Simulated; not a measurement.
All-electron atom: the lawrencium ion Lr+ in [Xe] 4f14 5d10 5f14 6s1.75 6p6 7s2 6f0.25 (fractional occupations, a model configuration).

Method: scalar-relativistic Kohn-Sham, LDA (Slater exchange, Perdew-Wang correlation), spin-unpolarised, spherical densities, finite nucleus; Fermi nuclear charge, rms radius 5.95 fm (estimated from 0.836 A^(1/3) + 0.57 fm); computed with a radial shooting solver on a logarithmic mesh with Libxc functionals.

Energy parts (hartree):
total: -37473.3054
kinetic: 46562.5651
electron-nucleus: -97147.7053
Hartree: 13675.8811
exchange-correlation: -564.0463

Orbitals (lengths in bohr, moments of r in powers of bohr; r(90%) holds 90 % of the orbital's charge):
orbital	occ.	eigenvalue (hartree)	<r>	<1/r>	r(90%)	<r^2>
1s	2	-5646.495	0.01143	152.9	0.0215	0.0001871
2s	2	-1105.210	0.04793	36.12	0.0754	0.002751
2p	6	-875.9685	0.04634	27.98	0.0761	0.002642
3s	2	-289.0153	0.1242	13.13	0.183	0.01770
3p	6	-226.9514	0.1312	10.89	0.196	0.02001
3d	10	-182.2309	0.1202	9.951	0.186	0.01686
4s	2	-78.52113	0.2660	5.760	0.380	0.07986
4p	6	-58.34767	0.2919	4.886	0.421	0.09671
4d	10	-41.31526	0.3014	4.400	0.444	0.1043
4f	14	-24.41293	0.2898	4.059	0.443	0.09727
5s	2	-18.69709	0.5349	2.691	0.753	0.3200
5p	6	-12.14084	0.6101	2.263	0.866	0.4180
5d	10	-6.21420	0.7018	1.905	1.02	0.5594
5f	14	-0.83928	0.9839	1.352	1.56	1.176
6s	1.75	-3.00709	1.170	1.141	1.66	1.529
6p	6	-1.49289	1.493	0.8670	2.16	2.512
6d	0	-0.37071	2.506	0.5079	3.88	7.361
6f	0.25	-0.06542	10.72	0.1082	15.7	129.1
7s	2	-0.48172	3.071	0.4074	4.43	10.56
7p	0	-0.25857	4.277	0.2904	6.22	20.59

The highest occupied level is 6f at -1.780 eV. The configuration is held as typed, so some empty levels lie below it. The density falls to 0.001 e/bohr^3 at r = 4.49 bohr. Summed over all electrons, <r^2> = 99.85 bohr^2, which gives a Langevin (diamagnetic) susceptibility term of -79.1 x 10^-6 cm^3/mol. The electron density at the nucleus is 1.773e+07 e/bohr^3 (large components only).

Timing: the run behind this took 0.2 s on one thread (processor not recorded).
